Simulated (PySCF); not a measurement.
# Radial density of Rn (radon, neutral)

HSE06, [Xe] 4f14 5d10 6s2 6p5 6d1, one real determinant (an excited configuration). Computed with PySCF 2.14 in aug-cc-pVTZ-PP with ECP60MDF (6s5p4d2f, 55 functions), with scalar relativity through the core potential. This is the valence pseudo-density: the core potential removes the inner electrons and smooths the orbitals near the nucleus.

```tsv
r (bohr)	4πr²ρ (e/bohr)	4πr²(ρα − ρβ)
0.00274	1.463e-05	0.0000
0.00461	4.002e-05	0.0000
0.00776	0.0001033	0.0000
0.0131	0.0002324	0.0000
0.0220	0.0004130	0.0000
0.0369	0.0005989	0.0000
0.0621	0.0007060	0.0000
0.104	0.001920	0.0000
0.176	0.01715	0.0002
0.296	0.3258	0.0029
0.497	7.482	0.0646
0.836	25.34	0.0891
1.41	9.482	0.2306
2.37	3.602	0.6481
3.98	0.7083	0.3721
6.69	0.06036	0.0559
11.3	1.153e-05	0.0000
```

⟨L²⟩ = 7.95 against 12 for a pure F term, so this real determinant mixes terms. Energies and moments cover only the electrons outside the core potential. Spin-orbit coupling, absent here, splits the open shell strongly. The outer electron is Rydberg-like, and this basis confines it to a smaller radius and binds it less than a complete one would. At HSE06 the highest occupied level has a positive energy, so only the finite basis holds that electron; for this excited configuration the basis is too tight for the outer shell.
